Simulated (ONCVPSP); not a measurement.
einsteinium (Es), ONCV: configuration errors across variants

einsteinium (Es), optimised norm-conserving Vanderbilt (ONCV), made with ONCVPSP 4.0.1 (PBE, scalar-relativistic). Core [Xe] 4f14 5d10, reference 5f10 6s2 6p6 6d1 7s2. Waves: 6s+7s: rc 2.05 bohr, ncon 5, nbas 9, qcut 5.4 1/bohr, 2 projectors; 6p: rc 2.60 bohr, ncon 4, nbas 7, qcut 6 1/bohr, 1 projector; 6d: rc 3.25 bohr, ncon 3, nbas 8, qcut 5.4 1/bohr, 1 projector; 5f: rc 1.00 bohr, ncon 5, nbas 9, qcut 12.3 1/bohr, 2 projectors, debl 1.5 Ha. Local part: polynomial inside 0.90 bohr (lpopt 5, dvloc0 0 Ha). Core correction: polynomial model core, fcfact 0.25.

All-electron excitation energies from the reference (eV): (1) 5f11 6s2 6p6 6d0 7s2 -5.683; (2) 5f11 6s2 6p6 6d0 7s1 0.981; (3) 5f11 6s2 6p6 6d0 7s0 13.460; (4) 5f12 6s2 6p6 6d0 7s0 0.968.

A true bound ghost makes a file unfit for plane-wave use even where its test errors are small: the radial tests pick states by their node count and pass the ghost by.

Errors AE − PS in meV (a dash: test not solved or not reliable):

```
    change  (1)  (2)  (3)   (4)  bound ghosts  GHOST(+) flags above zero
      base  -47  -50  -56   -13       s, p, d                       s, f
s: rc 1.52  -56  -64  -82   -59       s, p, d                          f
   s: rc 2  -48  -51  -58   -18       s, p, d                       s, f
s: rc 2.26  -44  -44  -45  +5.7       s, p, d                          f
s: rc 2.66  -38  -36  -33   +29       s, p, d                          f
s: rc 2.88  -36  -33  -29   +36       s, p, d                          f
```

**Question.** Give the same row for: s: rc 1.7.

**Answer.** -53, -60, -74, -46; bound ghosts: s, p, d; GHOST(+) flags above zero: s, f.

Cost: 7 timed runs behind this took 7.2 to 8.9 s of wall time each (median 7.9 s), on one thread (processor not recorded).
